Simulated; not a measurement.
Results of a calculation; reference values are marked as such.
Neutral plutonium, configuration [Rn] 5f6 7s1.75 6f0.25 (fractional occupations, a model configuration). Level of theory: Dirac Kohn-Sham, LDA (Slater exchange, Perdew-Wang correlation), spin-unpolarised, spherical densities, point nucleus; open shells are shared between the two j in proportion to 2j + 1 (a radial shooting solver on a logarithmic mesh with Libxc functionals).

Normalised radial functions P(r) = r R(r) (large component), r in bohr:

```
   r/bohr * 6d5/2 (the largest magnitude, 0.552, reaches the edge; | marks zero)
0.0006463                             *
0.0009565                             *
 0.001416                             *
 0.002078                             *
 0.003076                             *
 0.004552                             *
 0.006683                             *
  0.00989                             *
  0.01464                             *
  0.02149                             |*
   0.0318                             | *
  0.04707                             |  *
   0.0691                             |    *
   0.1023                             |    *
   0.1513                             *
   0.2222                       *     |
   0.3288                        *    |
   0.4866                             |     *
   0.7145                             |          *
    1.057                             *
    1.565           *                 |
    2.297  *                          |
      3.4    *                        |
    5.032             *               |
    7.387                      *      |
    10.93                           * |
    16.18                             *
    23.75                             *
    35.16                             *
    52.03                             *
    76.38                             *
      113                             *
```

6d5/2 (empty): eigenvalue -2.463 eV, 3 radial nodes at r = 0.153, 0.406, 1.05 bohr, <r> = 3.52 bohr, 90 % of the charge inside 5.67 bohr.

Time and hardware: the run behind this took 0.47 s of wall time on one thread (processor not recorded).
